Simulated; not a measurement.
Species: the mendelevium ion Md3+. Configuration: [Rn] 5f10 7s2 (not the ground configuration).

Calculated with a radial shooting solver on a logarithmic mesh with Libxc functionals: scalar-relativistic Kohn-Sham, exchange-only r2SCAN, spin-polarised, spherical densities, finite nucleus; open shells are filled with parallel spins first (spin-orbit coupling, left out, can overturn this in heavy ions); meta-GGA in the generalised Kohn-Sham scheme; Fermi nuclear charge, rms radius 5.89 fm (estimated from 0.836 A^(1/3) + 0.57 fm).

Energy parts (hartree):
| part | energy |
|---|---|
| total | -35603.4787 |
| kinetic | 43757.9797 |
| electron-nucleus | -91716.8714 |
| Hartree | 12907.9235 |
| exchange | -552.5105 |

Orbitals (lengths in bohr, moments of r in powers of bohr; r(max) is where P^2 peaks):
orbital  occ.  eigenvalue (hartree)    r(max)      <r^2>
1s up       1             -5380.582  0.006774  0.0001988
1s down     1             -5380.582  0.006774  0.0001988
2s up       1             -1046.922   0.04153   0.002930
2s down     1             -1046.922   0.04153   0.002930
2p up       3             -837.7487   0.03659   0.002775
2p down     3             -837.7482   0.03659   0.002775
3s up       1             -273.9092    0.1184    0.01881
3s down     1             -273.8726    0.1184    0.01880
3p up       3             -216.8934    0.1236    0.02104
3p down     3             -216.8539    0.1236    0.02104
3d up       5             -174.2886    0.1017    0.01771
3d down     5             -174.2583    0.1017    0.01771
4s up       1             -75.02294    0.2626    0.08507
4s down     1             -75.00604    0.2626    0.08510
4p up       3             -56.41524    0.2851     0.1020
4p down     3             -56.40512    0.2852     0.1021
4d up       5             -40.08967    0.2876     0.1104
4d down     5             -40.07610    0.2877     0.1104
4f up       7             -23.72044    0.2461     0.1041
4f down     7             -23.68997    0.2463     0.1040
5s up       1             -18.71432    0.5349     0.3482
5s down     1             -18.61131    0.5340     0.3466
5p up       3             -12.77416    0.5990     0.4483
5p down     3             -12.63498    0.5976     0.4463
5d up       5              -7.12055    0.6650     0.5956
5d down     5              -6.96070    0.6633     0.5948
5f up       7              -1.87610    0.7863      1.109
5f down     3              -1.72674    0.7871      1.150
6s up       1              -3.89571     1.103      1.573
6s down     1              -3.78268     1.108      1.604
6p up       3              -2.37350     1.315      2.367
6p down     3              -2.30164     1.326      2.434
6d up       0              -1.05671     1.748      4.828
6d down     0              -1.02527     1.779      5.039
7s up       1              -1.03383     2.533      8.362
7s down     1              -1.01896     2.569      8.570
7p up       0              -0.69952     3.079      12.02
7p down     0              -0.69006     3.119      12.32

The highest occupied level is 7s down at -27.727 eV. The configuration is held as typed, so some empty levels lie below it. The density falls to 0.001 e/bohr^3 at r = 4.18 bohr.

Run time: the calculation behind this took 0.31 s on one thread (processor not recorded).
